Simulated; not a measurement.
An input meant for the cluster B₅N₄⁺ (charge 1, singlet).

```yaml
crystal:
  periodic: [false, false, false]
  atoms:
    - {symbol: B, position_ang: [-0.548844, 1.691024, -0.061302]}
    - {symbol: B, position_ang: [-1.702644, -0.209764, -0.036424]}
    - {symbol: B, position_ang: [1.845479, -0.603475, 0.062865]}
    - {symbol: B, position_ang: [1.644941, 1.033478, 0.011737]}
    - {symbol: B, position_ang: [-0.124367, -1.773966, 0.046930]}
    - {symbol: N, position_ang: [0.784903, 1.982110, -0.036373]}
    - {symbol: N, position_ang: [-1.408093, -1.512899, 0.007703]}
    - {symbol: N, position_ang: [-1.731357, 1.126112, -0.074783]}
    - {symbol: N, position_ang: [1.239982, -1.732620, 0.079646]}
basis:
  gaussian: {orbitals: def2-TZVP}
total_charge: 1
magnetization: {spin_polarized: true, initial_magnetization: 1}
hamiltonian: {xc: {name: r2SCANh}}
```

```sh
$ dft run in.yaml --threads 4 --pin off --events-out ev --progress --plain --max-ram 4787MiB
```

Problem. Predict how the program answers.

Solution. The program refused the input. The number of unpaired electrons doesn't fit the electron count.
```
Error: a molecule whose nuclei and cores have a total charge of 53 cannot have a net charge of 1 together with 1 unpaired electrons
```

The run behind this (9 atoms in its input) lasted 0.05 s of wall time on 4 threads of Intel Xeon 6975P-C. The host was shared with other jobs. The program was a development build.
